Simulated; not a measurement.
Reactions of C$_{3}$H$_{9}$Ga, SMILES `C[CH2][GaH][CH3]`.

Isolated molecules relaxed with PBE0-D4/def2-TZVP; ΔE leaves out vibrations. CCSD(T)/CBS adds triple-zeta CCSD(T) − MP2 to the extrapolated MP2 energy (def2 sets, frozen cores). This one scheme is used for every species. Functionals use def2-TZVPP. B3LYP here is the variant with VWN-RPA as its local correlation; programs differ in this. def2 core potentials past Kr. For Br, Ga, Ge, Se, Sn, Te outer-core shells are correlated without core-valence functions, which leaves a few kJ/mol of doubt a bond. Scalar relativity is left out up to krypton. One conformer a species, not always the lowest. Close contacts that the SMILES don't draw, and that count in the energies: Br···Ga 2.83 Å in `[CH3][GaH][CH2]Br`.

```json
{"reaction": "`C[CH2][GaH][CH3]` + CH₃OH → `C[O][GaH][CH3]` + `CC`", "ωB97X-V (kJ/mol)": "-95", "B3LYP-D4 (kJ/mol)": "-97", "MP2/CBS(def2) (kJ/mol)": "-90", "CCSD(T)/CBS(def2) (kJ/mol)": "-89"}
{"reaction": "`C[CH2][GaH][CH3]` + `[SiH3][SiH2][TeH]` → `C[Te][SiH2][SiH3]` + `[CH3][GaH][CH3]`", "ωB97X-V (kJ/mol)": "-17", "B3LYP-D4 (kJ/mol)": "-21", "MP2/CBS(def2) (kJ/mol)": "-27", "CCSD(T)/CBS(def2) (kJ/mol)": "-22"}
{"reaction": "`C[CH2][GaH][CH3]` + `C[SeH]` → `[CH3][GaH][Se]C` + `CC`", "ωB97X-V (kJ/mol)": "-135", "B3LYP-D4 (kJ/mol)": "-141", "MP2/CBS(def2) (kJ/mol)": "-141", "CCSD(T)/CBS(def2) (kJ/mol)": "-137"}
{"reaction": "`C[CH2][GaH][CH3]` + `FC[S][SnH3]` → `[CH3][GaH][CH2]F` + `CC[S][SnH3]`", "ωB97X-V (kJ/mol)": "12", "B3LYP-D4 (kJ/mol)": "11", "MP2/CBS(def2) (kJ/mol)": "13", "CCSD(T)/CBS(def2) (kJ/mol)": "13"}
{"reaction": "`C[CH2][GaH][CH3]` + `CCC(=O)O` → `CCOC(=O)CC` + `[CH3][GaH2]`", "ωB97X-V (kJ/mol)": "45", "B3LYP-D4 (kJ/mol)": "47", "MP2/CBS(def2) (kJ/mol)": "64", "CCSD(T)/CBS(def2) (kJ/mol)": "56"}
{"reaction": "`C[CH2][GaH][CH3]` + `OCF` → `[CH3][GaH][O]CF` + `CC`", "ωB97X-V (kJ/mol)": "-104", "B3LYP-D4 (kJ/mol)": "-105", "MP2/CBS(def2) (kJ/mol)": "-97", "CCSD(T)/CBS(def2) (kJ/mol)": "-97"}
{"reaction": "`C[CH2][GaH][CH3]` + `N=C[SiH3]` → `[CH3][GaH]/[N]=C\\[SiH3]` + `CC`", "ωB97X-V (kJ/mol)": "-56", "B3LYP-D4 (kJ/mol)": "-66", "MP2/CBS(def2) (kJ/mol)": "-57", "CCSD(T)/CBS(def2) (kJ/mol)": "-55"}
{"reaction": "`C[CH2][GaH][CH3]` + HBr → `[CH3][GaH][CH2]Br` + CH₄", "ωB97X-V (kJ/mol)": "-11", "B3LYP-D4 (kJ/mol)": "-15", "MP2/CBS(def2) (kJ/mol)": "-17", "CCSD(T)/CBS(def2) (kJ/mol)": "-15"}
{"reaction": "`C[CH2][GaH][CH3]` + `NCS` → `CCNCS` + `[CH3][GaH2]`", "ωB97X-V (kJ/mol)": "30", "B3LYP-D4 (kJ/mol)": "34", "MP2/CBS(def2) (kJ/mol)": "45", "CCSD(T)/CBS(def2) (kJ/mol)": "41"}
{"reaction": "`C[CH2][GaH][CH3]` + `N#[C][GeH3]` → `[CH3][GaH][GeH2][C]#N` + `CC`", "ωB97X-V (kJ/mol)": "-68", "B3LYP-D4 (kJ/mol)": "-76", "MP2/CBS(def2) (kJ/mol)": "-65", "CCSD(T)/CBS(def2) (kJ/mol)": "-67"}
```

Largest T1 diagnostic: 0.015, for `[CH3][GaH]/[N]=C\[SiH3]`.

Wall-clock times of runs on species here (2 to 17 atoms): PBE0-D4/def2-TZVPP single point (26 runs), 0.25 to 8.5 s each on 2 to 4 threads, plus one NVIDIA H100 GPU for 3 of the runs; B3LYP-D4/def2-TZVPP single point (26 runs), 0.4 to 14 s each on 2 to 4 threads, plus one NVIDIA H100 GPU for 3 of the runs; wB97X-V/def2-TZVPP single point (26 runs), 0.75 to 22 s each on 2 to 4 threads, plus one NVIDIA H100 GPU for 3 of the runs; PBE0-D4/def2-TZVP relaxation (26 runs), 0.85 s to 3 min each on 2 to 4 threads, plus one NVIDIA H100 GPU for 4 of the runs; CCSD(T)/def2-TZVPP single point (26 runs), 0.55 s to 6.3 min each on 2 to 4 threads, plus one NVIDIA H100 GPU for 4 of the runs; PBE0-D4/def2-TZVP vibrational analysis (16 runs), 1.7 s to 3.6 min each on 2 to 4 threads. They ran on various AMD EPYC, Arm Neoverse and Intel Xeon processors (where recorded). Some hosts and some GPUs were shared, and the program was a development build.
